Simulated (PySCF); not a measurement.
A GIAO shielding run with PySCF 2.14 (density fitting, non-relativistic, gas phase) on `C[N](C)(C)->[Ga]([F])([F])[F]`, C₃H₉F₃GaN:

```
$ OMP_NUM_THREADS=1 python probes_run.py task.json out

{"job": {"kind": "nmr", "xc": "PBE0", "basis": {"default": "pcSseg-1", "Ga": "pcSseg-2"}}, "charge": 0, "multiplicity": 1}
Ga    -0.026019     0.034276    -1.860436
N      0.003829    -0.003799     0.177589
C      0.667553     1.226033     0.634107
C     -1.394877    -0.057670     0.628494
C      0.747471    -1.202479     0.592269
H      0.700142     1.265322     1.735813
H      0.117857     2.092528     0.243305
H      1.689217     1.249697     0.231678
H     -1.923923     0.828114     0.252173
H     -1.869384    -0.953761     0.207116
H     -1.448569    -0.085125     1.729745
H      0.244715    -2.090350     0.186187
H      1.762391    -1.153462     0.176163
H      0.794153    -1.269933     1.692074
F      1.696513     0.031779    -2.222188
F     -0.887091     1.543625    -2.146178
F     -0.902511    -1.455375    -2.197652
```

Hardware: 1 thread of an AMD EPYC 9R45 96-Core, shared host. The job also computes population analyses, field gradients.

Q: How large is the calculation?

A: 92 electrons, 227 basis functions and 1146 auxiliary functions.

Q: How long does it take, and how much memory does it need?

A: 34 s of wall time, with 12 SCF cycles and 4 response iterations; peak memory 1.3 GiB. Times on a shared host scatter by some tens of per cent.

Q: And these other runs on the same molecule and hardware: GIAO shielding at B3LYP/pcSseg-1 (pcSseg-2 on Ga); GIAO shielding at PBE/pcSseg-1 (pcSseg-2 on Ga); spin–spin coupling at PBE/pcJ-1 (pcSseg-1 on Ga)?

A: B3LYP/pcSseg-1 (pcSseg-2 on Ga): 227 functions, 26 s; PBE/pcSseg-1 (pcSseg-2 on Ga): 227 functions, 38 s; PBE/pcJ-1 (pcSseg-1 on Ga): 320 functions, 55 s.
